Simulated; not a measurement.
All-electron atom: Ag3+ in [Kr] 4d8.

Method: non-relativistic Kohn-Sham, LDA (Slater exchange, Perdew-Wang correlation), spin-polarised, spherical densities, point nucleus; open shells are filled with parallel spins first (spin-orbit coupling, left out, can overturn this in heavy ions); relativity is left out, which matters for an element this heavy; computed with a radial shooting solver on a logarithmic mesh with Libxc functionals.

Energy parts (eV):
| part | energy |
|---|---|
| total | -141297.109 |
| kinetic | 141212.657 |
| electron-nucleus | -334942.317 |
| Hartree | 56239.578 |
| exchange-correlation | -3807.026 |

Orbitals (lengths in bohr, moments of r in powers of bohr; <r^-3> diverges for s and p1/2):
orbital  occ.  eigenvalue (eV)   <r^-3>
1s up       1        -24538.69        -
1s down     1        -24538.68        -
2s up       1        -3573.663        -
2s down     1        -3573.234        -
2p up       3        -3330.156     3318
2p down     3        -3329.824     3319
3s up       1        -684.0304        -
3s down     1        -683.7364        -
3p up       3        -585.7918    583.9
3p down     3        -585.4761    583.9
3d up       5        -403.5703    91.13
3d down     5        -403.1567    91.13
4s up       1        -126.9679        -
4s down     1        -125.4218        -
4p up       3         -95.7130    99.88
4p down     3         -94.1652    99.97
4d up       5         -45.1645    10.20
4d down     3         -43.7102    10.12
4f up       0          -9.5014  0.07825
4f down     0          -9.2954  0.06494
5s up       0         -30.8365        -
5s down     0         -30.2103        -
5p up       0         -23.7029    13.17
5p down     0         -23.2376    12.63
5d up       0         -13.8098    1.230
5d down     0         -13.6071    1.192

The highest occupied level is 4d down at -43.710 eV. For comparison, the ionisation energy in NIST's Atomic Spectra Database is 49 eV (theoretical). In exact Kohn-Sham theory the highest level is minus the ionisation energy, but local and semilocal functionals leave it too shallow, through self-interaction and a potential that decays too fast; potentials with the right tail come closer. The electron density at the nucleus is 7.264e+04 e/bohr^3. Virial ratio -V/T = 2.00060. The spin density at the nucleus is -0.6660 e/bohr^3 (1s -0.0488, 2s -0.3034, 3s -0.0920, 4s -0.2218). Summed over all electrons, <r^2> = 26.22 bohr^2, which gives a Langevin (diamagnetic) susceptibility term of -20.8 x 10^-6 cm^3/mol. Spin moment in Bohr magnetons: 2. The density falls to 0.001 e/bohr^3 at r = 3.06 bohr.

The run behind this needed 0.23 s of wall time on one thread (processor not recorded).
